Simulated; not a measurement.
Reactions of C3H8SSi (`CC[Si]SC`).

Isolated molecules relaxed with PBE0-D4/def2-TZVP; ΔE leaves out vibrations. CBS: MP2 limit from def2 TZ/QZ plus the TZ coupled-cluster correction, frozen cores. This one scheme is used for every species. Functionals use def2-TZVPP. One conformer a species, not always the lowest.

```tsv
reaction	ωB97X-V (kJ/mol)	MP2/CBS(def2) (kJ/mol)	PBE-D4 (kJ/mol)	r2SCAN-D4 (kJ/mol)
`CC[Si]SC` → `CS[SiH]1CC1`	-14	-14	-1	-15
`CC[Si]SC` + `CC[SiH2]O` → `CC[Si]O` + `CC[SiH2]SC`	-2	5	5	7
`CC[Si]SC` → `C=CCS[SiH3]`	-13	-13	7	-8
`CC[Si]SC` + NH₃ → `CS[Si]N` + ethane	-125	-121	-115	-123
```

(1) Give the CCSD(T)/CBS values in the same order. (An estimate is asked.)

Largest T1 diagnostic: 0.014, for `CC[Si]SC`.

Results:

(1) Computed: -1, 4, -10, -118 kJ/mol.

Wall-clock times of runs on species here: PBE0-D4/def2-TZVP vibrational analysis (8 runs), 7.5 s to 3.4 min each. They ran on 2 to 4 threads of various AMD EPYC, Arm Neoverse and Intel Xeon processors (where recorded). Some shared hosts; development build.
